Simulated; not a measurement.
Reaction (hydrogenolysis of the Si–Si bond): `B[SiH](C)[SiH3]` + H₂ → `B[SiH2]C` + SiH₄

Isolated molecules relaxed with PBE0-D4/def2-TZVP; ΔE leaves out vibrations. CBS: MP2 limit from def2 TZ/QZ plus the TZ coupled-cluster correction, frozen cores. This one scheme is used for every species. Functionals use def2-TZVPP. HSE06 is defined as in plane-wave codes.

```csv
level,ΔE (kJ/mol)
PBE-D4,7.4
BLYP-D4,-4.3
r2SCANh-D4,-3.9
PBE,-0.3
HSE06,-7.6
CCSD(T)/def2-SVP,-24.7
HF/def2-TZVPP,-51.0
HF/CBS(def2),-51.5
```

(1) What does CCSD(T)/CBS give? (Estimate.)

Largest T1 diagnostic among the species: 0.013.

Results:

(1) The calculation gave: -11.2 kJ/mol. The listed levels differ from it by 18.6, 6.9, 7.3, 10.9, 3.6, -13.5, -39.8, -40.3 kJ/mol.

In def2-TZVPP, CCSD(T) changes the Hartree–Fock value by +36.5 kJ/mol (the triples alone add +6.9 kJ/mol) and MP2 changes it by +38.4 kJ/mol. Leaving LDA and LC-ωPBE aside and taking each functional with its dispersion term where it has one, the values, not all of them listed here, spread over 30.2 kJ/mol, from CAM-B3LYP-D4 to revPBE-D4. LDA lies +4.2 kJ/mol from PBE without D4.

CCSD(T)/CBS has its own doubt, a few kJ/mol and more with outer-core shells, so smaller differences from it don't rank the levels.

Wall times of runs on species here (2 to 13 atoms): CCSD(T)/def2-SVP single point (4 runs), 0.1 to 3.6 s each; PBE0-D4/def2-TZVP vibrational analysis (4 runs), 0.15 s to 2.6 min each. They ran on 2 to 4 threads of Arm Neoverse V1 or Arm Neoverse V2 (where recorded). Some hosts were shared, and the program was a development build.
